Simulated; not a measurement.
Reactions of Cl₃H₂NSi, SMILES `N[Si](Cl)(Cl)Cl`.

Isolated molecules relaxed with PBE0-D4/def2-TZVP; ΔE leaves out vibrations. CCSD(T)/CBS adds triple-zeta CCSD(T) − MP2 to the extrapolated MP2 energy (def2 sets, frozen cores). This one scheme is used for every species, atoms too. For atomizations the MP2-based limit and the directly extrapolated one differ by several kJ/mol either way, and by 10 to 25 for some Ge, Se and Sn compounds, so smaller differences from it don't rank the levels. No spin–orbit coupling; open shells (•) take unrestricted orbitals. Spin–orbit coupling would lower the free atoms: a little for Cl, Si. One conformer a species, not always the lowest.

Task: Order these by ΔE at CCSD(T)/CBS, lowest first. (An estimate is asked.)
A. `N[Si](Cl)(Cl)Cl` → 3 Cl• + 2 H• + N• + Si•
B. `N[Si](Cl)(Cl)Cl` + `[NH2][Al]([Cl])[Cl]` → `N[Si](N)(Cl)Cl` + aluminium trichloride
C. `N[Si](Cl)(Cl)Cl` + H₂ → trichlorosilane + NH₃
D. `N[Si](Cl)(Cl)Cl` → Cl₂ + `N[Si]Cl`
E. `N[Si](Cl)(Cl)Cl` + `CC(C)O[SiH3]` → `N[SiH](Cl)Cl` + `CC(C)O[SiH2]Cl`
F. `N[Si](Cl)(Cl)Cl` + CH₃NH₂ → `CN[Si](Cl)(Cl)Cl` + NH₃
G. `N[Si](Cl)(Cl)Cl` + `CC(C)BCl` → `CC(C)[Si](Cl)(Cl)Cl` + `NBCl`
H. `N[Si](Cl)(Cl)Cl` → Cl• + `N[Si](Cl)Cl`•

Result: G (-18.7 kcal/mol), B (-9.4 kcal/mol), E (-4.5 kcal/mol), F (-2.1 kcal/mol), C (+11.2 kcal/mol), H (+114.1 kcal/mol), D (+118.5 kcal/mol), A (+572.9 kcal/mol).

Largest T1 diagnostic: 0.013, for `N[Si]Cl`.

Wall-clock times of runs on species here: PBE0-D4/def2-TZVP vibrational analysis (17 runs), 0.15 s to 4.5 min each. They ran on 2 to 8 threads of various AMD EPYC, Arm Neoverse and Intel Xeon processors (where recorded), plus one NVIDIA H100 GPU for one of the runs. Some shared hosts and GPUs; development build.
